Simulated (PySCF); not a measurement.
# How the electrostatic solvation energy scales with the dielectric constant

System: I2Te (SMILES I[Te]I), singlet, at a GFN2-xTB geometry (core potentials on I, Te). Level: M062X/def2-SVP in PySCF. Sums are taken with unrounded values, so a last digit can differ.

IEF-PCM at a fixed geometry gives E(solvent) - E(gas) = -2.69 kcal/mol in water (ε = 78.3553). Other solvents: dimethylsulfoxide (ε = 46.826), methanol (ε = 32.613), n-hexane (ε = 1.8819).

Q: Estimate the other solvents by scaling with f(ε) = (ε - 1)/(2ε + 1) (Onsager, for a dipole).

A: f = 0.4905 for water; each estimate is -2.69 × f(ε)/0.4905.
| solvent | f(ε) | estimate (kcal/mol) | IEF-PCM run (kcal/mol) |
|---|---|---|---|
| dimethylsulfoxide | 0.4842 | -2.65 | -2.65 |
| methanol | 0.4774 | -2.62 | -2.60 |
| n-hexane | 0.1851 | -1.01 | -0.90 |
The scaling leaves out higher multipoles, the cavity's shape and the solute's polarisation. Cavity and dispersion terms are in neither column.
